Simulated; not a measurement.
Energy profile

The step: CH₆F₂Si₂ ([CH3][Si]([F])([F])[SiH3]) + HCl + H₂O → CH₃ClF₂Si ([CH3][Si]([F])([F])[Cl]) + SiH₄ + H₂O; bonds formed: Si1–Cl7, Si2–H8, H6–O9; bonds broken: Si1–Si2, H6–Cl7, H8–O9 (atoms numbered as in the saddle structure below).

```tsv
atom	x (Å)	y (Å)	z (Å)
Si1	0.1423	-0.3823	-0.6570
Si2	-0.6512	-0.3347	1.7250
F3	0.2780	-1.9669	-0.2554
F4	1.6799	-0.1690	-1.1090
C5	-1.1028	-0.5097	-2.0219
H6	1.4151	1.8429	0.6465
Cl7	-0.1582	1.9615	-0.5957
H8	0.9865	0.3597	1.1379
O9	1.9055	1.1799	1.2219
H10	-0.8185	0.9007	2.5319
H11	-0.2536	-1.4867	2.5684
H12	-1.9420	-0.6320	1.0435
H13	-0.8465	0.1889	-2.8194
H14	-1.1352	-1.5300	-2.4067
H15	-2.0939	-0.2375	-1.6542
H16	2.5945	0.8149	0.6442
```

Electronic energies by CCSD(T) at an estimated basis limit (MP2 extrapolated from triple and quadruple zeta, plus CCSD(T) − MP2 in triple zeta), on PBE0-D4/def2-TZVP structures; CH9ClF2OSi2, singlet; no counterpoise correction. Basis: def2-TZVPP and def2-QZVPP; cores frozen in the correlated methods. Extrapolation: Hartree–Fock as exp(−7.88 √X), correlation as X^−2.97.

Give the profile in kcal/mol, counted from the separated reactants. (To be estimated.)

By the calculation:
```json
{"point": "separated: CH6F2Si2 (linked as [CH3][Si]([F])([F])[SiH3]; Si1, Si2, F3, F4, C5, H10, H11, H12, H13, H14, H15; singlet) + HCl (H6, Cl7; singlet) + H2O (H8, O9, H16; singlet)", "kcal/mol": "0.00"}
{"point": "start structure", "kcal/mol": "-11.29"}
{"point": "saddle", "kcal/mol": "30.91"}
{"point": "end structure", "kcal/mol": "-32.49"}
{"point": "separated: CH3ClF2Si (linked as [CH3][Si]([F])([F])[Cl]; Si1, F3, F4, C5, Cl7, H13, H14, H15; singlet) + SiH4 (Si2, H8, H10, H11, H12; singlet) + H2O (H6, O9, H16; singlet)", "kcal/mol": "-28.78"}
```

No T1 diagnostic of these runs exceeds 0.013.

For scale, one of the runs: CCSD(T)/def2-TZVPP, 376 basis functions, launched by `dft run in.yaml --threads 5 --pin off --events-out ev --progress --plain --max-ram 66560MiB --backend cuda --devices 0, --max-vram 37GiB`. Hardware: 5 CPU threads of an AMD EPYC 7R13 and a share of one NVIDIA H100, shared host. Wall time 25 s; peak host memory 0.93 GiB.
